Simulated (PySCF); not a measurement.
Compound: C₇H₆F₃ (charge +1).
SMILES with atom numbers: `[CH:1]#[C:2][C@@H:3]([F:4])[C+:5]([CH2:6][F:7])[C:8](=[CH2:9])[F:10]` (hydrogens: H11 on C1; H12 on C3; H13, H14 on C6; H15, H16 on C9)

The same species was optimised twice, with GFN2-xTB and with PBE0-D3(BJ)/def2-SVP (PySCF), and the same property calculations (PySCF, gas phase) were run on both structures.

```
     coordinate  GFN2-xTB  PBE0-D3(BJ)/def2-SVP  change
     C8–F10 (Å)     1.339                 1.321  -0.018
      C3–C5 (Å)     1.485                 1.502  +0.017
      C1≡C2 (Å)     1.202                 1.213  +0.011
      C2–C3 (Å)     1.471                 1.461  -0.010
      C5–C8 (Å)     1.425                 1.415  -0.010
      C8=C9 (Å)     1.352                 1.361  +0.009
      C5–C6 (Å)     1.466                 1.471  +0.005
      C6–F7 (Å)     1.349                 1.346  -0.003
      C3–F4 (Å)     1.354                 1.354   0.000
   C2–C3–C5 (°)      93.5                  98.6    +5.1
   C5–C8–C9 (°)     128.4                 125.4    -3.0
   F4–C3–C5 (°)     112.9                 110.9    -2.0
  C5–C8–F10 (°)     113.6                 115.1    +1.5
  C9–C8–F10 (°)     118.0                 119.5    +1.5
   C6–C5–C8 (°)     125.8                 127.0    +1.2
   C3–C5–C6 (°)     115.8                 115.0    -0.8
   C1–C2–C3 (°)     176.9                 176.2    -0.7
C2–C3–C5–C6 (°)       -99                   -99       0
C3–C5–C6–F7 (°)       168                   171      +3
C3–C5–C8–C9 (°)       179                   178      -1
```

Rotational constants: A = 1507, B = 1176, C = 876.8 MHz (GFN2-xTB) against A = 1510, B = 1150, C = 859.0 MHz (PBE0-D3(BJ)/def2-SVP). Point groups within 0.08 Å: C1 and C1. Atoms that the bonding makes alike are paired by their places after alignment.

On the GFN2-xTB structure: HOMO (eV) -13.26 [PBE0/pcSseg-1]; LUMO (eV) -9.31 [PBE0/pcSseg-1]; GIAO shielding of C1 (ppm) 51.9 [PBE0/pcSseg-1]; GIAO shielding of C2 (ppm) 109.1 [PBE0/pcSseg-1]; GIAO shielding of C3 (ppm) 99.8 [PBE0/pcSseg-1]; GIAO shielding of F4 (ppm) 378.4 [PBE0/pcSseg-1]; GIAO shielding of C5 (ppm) -35.0 [PBE0/pcSseg-1]; GIAO shielding of C6 (ppm) 95.7 [PBE0/pcSseg-1]; GIAO shielding of F7 (ppm) 413.7 [PBE0/pcSseg-1]; GIAO shielding of C8 (ppm) 20.3 [PBE0/pcSseg-1].

What do these properties become on the PBE0-D3(BJ)/def2-SVP structure?

```csv
property,level,on GFN2-xTB,on PBE0-D3(BJ)/def2-SVP,change
HOMO (eV),PBE0/pcSseg-1,-13.26,-13.10,+0.16
LUMO (eV),PBE0/pcSseg-1,-9.31,-9.38,-0.07
"energy, GFN2-xTB geometry as zero (kcal/mol)",PBE0/pcSseg-1,0.0,-1.5,-1.5
GIAO shielding of C1 (ppm),PBE0/pcSseg-1,51.9,55.5,+3.6
GIAO shielding of C2 (ppm),PBE0/pcSseg-1,109.1,108.0,-1.1
GIAO shielding of C3 (ppm),PBE0/pcSseg-1,99.8,101.1,+1.3
GIAO shielding of F4 (ppm),PBE0/pcSseg-1,378.4,384.3,+5.9
GIAO shielding of C5 (ppm),PBE0/pcSseg-1,-35.0,-45.4,-10.4
GIAO shielding of C6 (ppm),PBE0/pcSseg-1,95.7,94.1,-1.6
GIAO shielding of F7 (ppm),PBE0/pcSseg-1,413.7,411.0,-2.7
GIAO shielding of C8 (ppm),PBE0/pcSseg-1,20.3,19.2,-1.1
```

The heavy atoms differ by 0.064 Å rms after alignment. Among bonds between heavy atoms C3–C5 and C8–F10 change most and about equally (-0.018 to +0.017 Å). Changes are differences of the printed values. Neither structure is proved a minimum here. Isolated species at its PBE0-D3(BJ)/def2-SVP geometry (one conformer only).

Shape of the structure used: `[CH:1]#[C:2][C@@H:3]([F:4])[C+:5]([CH2:6][F:7])[C:8](=[CH2:9])[F:10]`: C2–C3–C5–C6 -99°, C3–C5–C6–F7 171°, C3–C5–C8–C9 178°.

Wall-clock times with 16 atoms in the input: PBE0/pcSseg-1 NMR shielding (2 runs), 26 to 31 s each; PBE0-D3(BJ)/def2-SVP geometry optimisation, 3.7 min. They ran on one thread (processor not recorded). The times give a sense of scale, and aren't a controlled comparison.
